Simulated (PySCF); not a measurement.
C₃H₁₂OSi₂, SMILES CC[SiH2]C[SiH2]O. Atoms are numbered in the order given.

```xyz
18

C     -3.4393    -0.4740    -0.4622
C     -2.0419     0.1471    -0.3398
Si    -0.8787    -0.7821     0.8279
C      0.7914     0.0934     0.9765
Si     1.6674     0.4403    -0.6490
O      3.2750     0.8575    -0.4437
H     -3.9519    -0.5089     0.5133
H     -3.3890    -1.5081    -0.8409
H     -4.0823     0.0972    -1.1515
H     -1.5593     0.2016    -1.3323
H     -2.1137     1.1921     0.0121
H     -1.5149    -0.8944     2.1775
H     -0.6619    -2.1688     0.3124
H      0.6412     1.0431     1.5209
H      1.4531    -0.5329     1.6014
H      0.9252     1.5223    -1.3685
H      1.6922    -0.7843    -1.4911
H      3.4582     1.6684     0.0445
```
Charge 0, spin multiplicity 1.

Geometry optimised at B3LYP-D3(BJ)/def2-SVP. The structure was generated by enumeration, and PubChem lists no compound with its InChIKey, so it may never have been made. One conformer was computed; it need not be the lowest.

Two levels are set side by side: PBE/pcSseg-1 (PySCF) and HF/pcSseg-1 (PySCF). GIAO shifts against H2O (¹⁷O), TMS (²⁹Si), TMS (¹H), TMS (¹³C) at the same level; non-relativistic, no solvent, atoms listed together averaged. Differences are taken from unrounded values.

```json
[
 {"quantity": "δ(¹³C) of C1 (ppm)", "HF": "12.4"},
 {"quantity": "δ(¹³C) of C2 (ppm)", "HF": "6.3"},
 {"quantity": "δ(²⁹Si) of Si3 (ppm)", "HF": "-28.5"},
 {"quantity": "δ(¹³C) of C4 (ppm)", "HF": "-2.6"},
 {"quantity": "δ(²⁹Si) of Si5 (ppm)", "HF": "-17.1"},
 {"quantity": "δ(¹⁷O) of O6 (ppm)", "HF": "14.8"},
 {"quantity": "δ(¹H) of H10, H11 (ppm)", "HF": "0.55"},
 {"quantity": "δ(¹H) of H12, H13 (ppm)", "HF": "4.06"},
 {"quantity": "δ(¹H) of H16, H17 (ppm)", "HF": "4.61"},
 {"quantity": "δ(¹H) of H18 (ppm)", "HF": "1.42"}
]
```

What does PBE give, and how far is it from HF? (An estimate is asked for; the answer gives what the named calculation found.)


```
quantity                   PBE  PBE minus HF
-----------------------  -----  ------------
δ(¹³C) of C1 (ppm)        14.0           1.6
δ(¹³C) of C2 (ppm)        10.9           4.6
δ(²⁹Si) of Si3 (ppm)     -35.0          -6.5
δ(¹³C) of C4 (ppm)         2.5           5.1
δ(²⁹Si) of Si5 (ppm)     -10.5           6.6
δ(¹⁷O) of O6 (ppm)        37.9          23.2
δ(¹H) of H10, H11 (ppm)   0.87          0.32
δ(¹H) of H12, H13 (ppm)   4.45          0.39
δ(¹H) of H16, H17 (ppm)   5.38          0.78
δ(¹H) of H18 (ppm)        0.71         -0.71
```

Rough cost on one machine, each run with all the roots and properties that it gave: HF against PBE within a factor of 2.
